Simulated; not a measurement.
Relaxation of [SH2]+ (start shape: bent 120). Method: PBE/def2-TZVP, unrestricted.

Input:
```yaml
crystal:
  periodic: [false, false, false]
  atoms:
    - { symbol: S, position_ang: [0.0, 0.0, -0.4672] }
    - { symbol: H, position_ang: [1.2137, 0.0, 0.2336] }
    - { symbol: H, position_ang: [-1.2137, 0.0, 0.2336] }
basis:
  gaussian: { orbitals: def2-TZVP }
hamiltonian:
  xc: pbe
total_charge: 1
magnetization:
  spin_polarized: true
  initial_magnetization: 1
relax:
  f_tol: 0.004
  max_steps: 150
  escape_saddle: false
```

Output:

```
[...]
integrals: 0.01 GiB planned
349 factors; their error is unknown
mean field: 0.10 GiB planned
mean field evaluation 1: about -10851.1778 eV, gradient 1.8e1 eV
mean field evaluation 2: about -10851.3009 eV, gradient 1.8e1 eV
mean field evaluation 4: about -10852.6934 eV, gradient 3.8e-1 eV
mean field evaluation 8: about -10852.6879 eV, gradient 3.5e-3 eV
mean field -10852.68785103 eV, -398.8289223095 hartree, gradient 2.0e-5 eV, S^2 0.754872; 0 other end points of the search recorded, 0 dependent functions left out
the calculation of the forces begins
reference -10852.68787536 eV, -398.8289232033 hartree; 9, 8 occupied and 40, 41 virtual orbitals, 349 factors
relax step   1: F+E_penalty+E_count = -10852.68785103 eV  Δ(F+E_penalty+E_count) = +0.000e0 eV  max|allowed force component| = 1.871e0 eV/Å  Δτ_max = 0.0000 Å  (26 SCF iters, accepted)
these checks for a lower state are left out or cut short: starts, cluster_reference, orbital_swaps, neighbouring_geometries, increment
integrals: 0.01 GiB planned
349 factors; their error is unknown
mean field: 0.10 GiB planned
mean field evaluation 16: about -10853.1229 eV, gradient 1.0e-1 eV
mean field -10853.11767695 eV, -398.8447181204 hartree, gradient 1.3e-5 eV, S^2 0.754870; 0 other end points of the search recorded, 0 dependent functions left out
the calculation of the forces begins
reference -10853.11770188 eV, -398.8447190365 hartree; 9, 8 occupied and 40, 41 virtual orbitals, 349 factors
relax step   2: F+E_penalty+E_count = -10853.11767695 eV  Δ(F+E_penalty+E_count) = -4.298e-1 eV  max|allowed force component| = 1.363e0 eV/Å  Δτ_max = 0.1949 Å  (26 SCF iters, accepted)
these checks for a lower state are left out or cut short: starts, cluster_reference, orbital_swaps, neighbouring_geometries, increment
integrals: 0.01 GiB planned
349 factors; their error is unknown
mean field: 0.10 GiB planned
mean field -10853.17247408 eV, -398.8467318778 hartree, gradient 2.3e-5 eV, S^2 0.754755; 0 other end points of the search recorded, 0 dependent functions left out
the calculation of the forces begins
reference -10853.17249869 eV, -398.8467327824 hartree; 9, 8 occupied and 40, 41 virtual orbitals, 349 factors
relax step   3: F+E_penalty+E_count = -10853.17247408 eV  Δ(F+E_penalty+E_count) = -5.480e-2 eV  max|allowed force component| = 6.076e-1 eV/Å  Δτ_max = 0.0376 Å  (27 SCF iters, accepted)
these checks for a lower state are left out or cut short: starts, cluster_reference, orbital_swaps, neighbouring_geometries, increment
integrals: 0.01 GiB planned
349 factors; their error is unknown
mean field: 0.10 GiB planned
mean field evaluation 32: about -10853.1872 eV, gradient 3.2e-3 eV
mean field -10853.18140193 eV, -398.8470599704 hartree, gradient 2.5e-5 eV, S^2 0.754689; 0 other end points of the search recorded, 0 dependent functions left out
the calculation of the forces begins
reference -10853.18142642 eV, -398.8470608702 hartree; 9, 8 occupied and 40, 41 virtual orbitals, 349 factors
relax step   4: F+E_penalty+E_count = -10853.18140193 eV  Δ(F+E_penalty+E_count) = -8.928e-3 eV  max|allowed force component| = 5.870e-2 eV/Å  Δτ_max = 0.0147 Å  (26 SCF iters, accepted)
these checks for a lower state are left out or cut short: starts, cluster_reference, orbital_swaps, neighbouring_geometries, increment
integrals: 0.01 GiB planned
349 factors; their error is unknown
mean field: 0.10 GiB planned
mean field -10853.18133636 eV, -398.8470575606 hartree, gradient 1.1e-5 eV, S^2 0.754700; 0 other end points of the search recorded, 0 dependent functions left out
the calculation of the forces begins
reference -10853.18136085 eV, -398.8470584608 hartree; 9, 8 occupied and 40, 41 virtual orbitals, 349 factors
relax step   5: F+E_penalty+E_count = -10853.18133636 eV  Δ(F+E_penalty+E_count) = +6.557e-5 eV  max|allowed force component| = 8.304e-2 eV/Å  Δτ_max = 0.0035 Å  (22 SCF iters, rejected (line search))
these checks for a lower state are left out or cut short: starts, cluster_reference, orbital_swaps, neighbouring_geometries, increment
integrals: 0.01 GiB planned
349 factors; their error is unknown
mean field: 0.10 GiB planned
mean field -10853.18147188 eV, -398.8470625408 hartree, gradient 1.4e-5 eV, S^2 0.754694; 0 other end points of the search recorded, 0 dependent functions left out
the calculation of the forces begins
reference -10853.18149637 eV, -398.8470634409 hartree; 9, 8 occupied and 40, 41 virtual orbitals, 349 factors
relax step   6: F+E_penalty+E_count = -10853.18147188 eV  Δ(F+E_penalty+E_count) = -6.994e-5 eV  max|allowed force component| = 1.088e-4 eV/Å  Δτ_max = 0.0012 Å  (21 SCF iters, accepted)
integrals: 0.01 GiB planned
349 factors; their error is unknown
mean field: 0.10 GiB planned
mean field evaluation 64: about -10853.1815 eV, gradient 3.8e-4 eV
mean field -10853.18147188 eV, -398.8470625408 hartree, gradient 1.4e-5 eV, S^2 0.754694; 1 other end points of the search recorded, 0 dependent functions left out
the calculation of the forces begins
reference -10853.18149637 eV, -398.8470634409 hartree; 9, 8 occupied and 40, 41 virtual orbitals, 349 factors
Total energy: -10853.18149637 eV, -398.8470634409 hartree
Atom 0 at     0.000000    -0.000000    -0.635225 Å, force    -0.000000    -0.000000    -0.000098 eV/Å
Atom 1 at     0.992173    -0.000000     0.317613 Å, force     0.000109     0.000000     0.000049 eV/Å
Atom 2 at    -0.992173     0.000000     0.317613 Å, force    -0.000109     0.000000     0.000049 eV/Å
Dipole moment:     0.000000     0.000000     0.304092 e Å
```

Vibrations at the relaxed geometry, end of the output:

```
the calculation of the forces begins
reference -10853.18147801 eV, -398.8470627663 hartree; 9, 8 occupied and 40, 41 virtual orbitals, 349 factors
these checks for a lower state are left out or cut short: stability, starts, cluster_reference, orbital_swaps, neighbouring_geometries, increment
integrals: 0.01 GiB planned
349 factors; their error is unknown
mean field: 0.10 GiB planned
mean field -10853.18145336 eV, -398.8470618603 hartree, gradient 1.4e-6 eV, S^2 0.754692; 0 other end points of the search recorded, 0 dependent functions left out
the calculation of the forces begins
reference -10853.18147785 eV, -398.8470627604 hartree; 9, 8 occupied and 40, 41 virtual orbitals, 349 factors
Total energy: -10853.18149637 eV, -398.8470634409 hartree
Atom 0 at     0.000000     0.000000    -0.635225 Å, force    -0.000000    -0.000000    -0.000099 eV/Å
Atom 1 at     0.992173     0.000000     0.317613 Å, force     0.000110     0.000000     0.000049 eV/Å
Atom 2 at    -0.992173     0.000000     0.317613 Å, force    -0.000110     0.000000     0.000049 eV/Å
Dipole moment:     0.000000    -0.000000     0.304092 e Å
Vibrations: 1142.59 2497.64 2501.27 cm⁻¹, zero-point energy 0.380724 eV
```

Outcome: the intended bonds are there, in a shape that is bent, 92°; minimum. <S²> = 0.75. Bonds are judged by distance (1.2 times the sum of covalent radii, 1.32 for bridging hydrogen, 1.5 where pieces are held stiffly; atoms across a flat four-ring of two O, N, S or halogen bridges, and doubly bridged s-block atoms, are not joined).
